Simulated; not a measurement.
Reactions of CH₄O₃SW, SMILES `C[O][W](=[O])([OH])=[S]`.

Calculated with an electronic-structure code (gas phase, PBE0-D4/def2-TZVP geometries, no zero-point term in ΔE). CCSD(T)/CBS adds triple-zeta CCSD(T) − MP2 to the extrapolated MP2 energy (def2 sets, frozen cores). This one scheme is used for every species. Functionals use def2-TZVPP. Triplets are unrestricted, without spin–orbit coupling. Elements past krypton have def2 core potentials. For Sn, W outer-core shells are correlated without core-valence functions, which leaves a few kJ/mol of doubt a bond. One conformer a species, not always the lowest.

| reaction | CCSD(T)/CBS(def2) (kJ/mol) |
| --- | --- |
| `C[O][W](=[O])([OH])=[S]` + HCl → `[O]=[W]([OH])(=[S])[Cl]` + CH₃OH | -13 |
| `C[O][W](=[O])([OH])=[S]` → `[CH2]` (triplet) + `[O]=[W]([OH])([OH])=[S]` | ? |
| `C[O][W](=[O])([OH])=[S]` + NH₃ → `C[O][W]([NH2])(=[O])=[S]` + H₂O | 20 |
| `C[O][W](=[O])([OH])=[S]` + H–F → `[O]=[W]([OH])([F])=[S]` + CH₃OH | -1 |
| `C[O][W](=[O])([OH])=[S]` + CH₄ → `[CH3][W](=[O])([OH])=[S]` + CH₃OH | ? |
| `C[O][W](=[O])([OH])=[S]` + H₂O → `[O]=[W]([OH])([OH])=[S]` + CH₃OH | ? |
| `C[O][W](=[O])([OH])=[S]` + H–F → `C[O][W](=[O])([F])=[S]` + H₂O | -21 |
| `C[O][W](=[O])([OH])=[S]` + NH₃ → `[NH2][W](=[O])([OH])=[S]` + CH₃OH | 38 |
| `C[O][W](=[O])([OH])=[S]` + `C[S][Sn][SH]` → `C[S][Sn][S]C` + `[O]=[W]([OH])([OH])=[S]` | -7 |
| `C[O][W](=[O])([OH])=[S]` + `[F][AlH][NH][SiH3]` → `C[N]([SiH3])[AlH][F]` + `[O]=[W]([OH])([OH])=[S]` | 6 |

Problem. Fill in the missing values. (Best estimate.)

Solution. Computed: `C[O][W](=[O])([OH])=[S]` → `[CH2]` (triplet) + `[O]=[W]([OH])([OH])=[S]`: +392.7 kJ/mol; `C[O][W](=[O])([OH])=[S]` + CH₄ → `[CH3][W](=[O])([OH])=[S]` + CH₃OH: +117.0 kJ/mol; `C[O][W](=[O])([OH])=[S]` + H₂O → `[O]=[W]([OH])([OH])=[S]` + CH₃OH: +18.0 kJ/mol.

Largest T1 diagnostic: 0.023, for `[O]=[W]([OH])([OH])=[S]`.

Wall-clock times of runs on species here (2 to 12 atoms): PBE0-D4/def2-TZVPP single point (19 runs), 0.15 to 8.5 s each on 2 to 4 threads, plus one NVIDIA H100 GPU for 2 of the runs; PBE0-D4/def2-TZVP vibrational analysis (17 runs), 0.8 s to 4.3 min each on 2 to 4 threads, plus one NVIDIA H100 GPU for 2 of the runs. They ran on various AMD EPYC, Arm Neoverse and Intel Xeon processors (where recorded). Some hosts and some GPUs were shared, so the times are rough. The program was a development build.
